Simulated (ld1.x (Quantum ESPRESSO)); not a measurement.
## lanthanum TM semilocal: all-electron and pseudo phase curves

ld1.x (Quantum ESPRESSO) 7.5 input, shortened:

```
&input
   title='La', zed=57., rel=1, dft='PZ', iswitch=3,
   config='[Xe] 4f0 5d2 6s1 6p0'
 /
 &inputp
   pseudotype=1, tm=.true., lloc=1,
   nlcc=.false.
 /
4
5S  1  0   2.00   0.00  1.50  1.50  0.0
5D  3  2   2.00   0.00  2.45  2.45  0.0
4F  4  3   0.00   0.00  1.85  1.85  0.0
5P  2  1   6.00   0.00  2.15  2.15  0.0
 &test
   configts(1)='4f0 5s2 5p6 5d2 6s1 6p0'
 /
```

Occupied shells without a wave of their own: 6s. They enter only through the test configuration that unscreens the potential.

The phase is arctan(r·u′/u) with u = r·R(r), unwrapped; energies in Ry, scanned from -5 to 5 Ry. A pole is an energy at which the radial function vanishes at the test radius. The pseudo phase is shifted by a multiple of π to meet the all-electron one at the reference energy, and phase errors are pseudo minus all-electron; the curves can meet again beyond the range given. Levels narrower than the energy grid can be missing from the lists of poles.

**Question.** For each channel, where are the poles, and over which energies does the pseudopotential scatter like the atom?

**Answer.**

| channel | radius (bohr) | reference energy (Ry) | poles, all-electron | poles, pseudo | unbroken range about the reference energy with phases within 0.05 rad | phase error 1 Ry above the reference energy (rad) |
| --- | --- | --- | --- | --- | --- | --- |
| s | 2.65 | -2.76 | -2.47 | -2.47, 4.60 | below 0.6 | -0.001 |
| p | 2.65 | -1.55 | -0.97 | -0.98 | below 1.2 | -0.003 |
| d | 2.65 | -0.17 | 1.38 | 1.36 | below 3.5 | -0.003 |
| f | 2.65 | -0.22 | -0.10, 4.46 | -0.09 | below 1.1 | +0.028 |

Phases in the s channel:

```
E (Ry)  all-electron  pseudo
 -5.00         1.357   1.357
 -4.48         1.329   1.329
 -3.96         1.281   1.280
 -3.44         1.148   1.147
 -2.92        -0.614  -0.615
 -2.40        -1.600  -1.600
 -1.88        -1.716  -1.717
 -1.36        -1.783  -1.784
 -0.84        -1.849  -1.852
 -0.32        -1.937  -1.945
  0.20        -2.090  -2.110
  0.72        -2.435  -2.505
  1.24        -3.288  -3.452
  1.76        -4.067  -4.156
  2.28        -4.371  -4.417
  2.80        -4.507  -4.539
  3.32        -4.585  -4.611
  3.84        -4.636  -4.660
  4.36        -4.673  -4.697
  4.88        -4.703  -4.729
```

The calculation behind this took 1.9 s on one thread (processor not recorded).
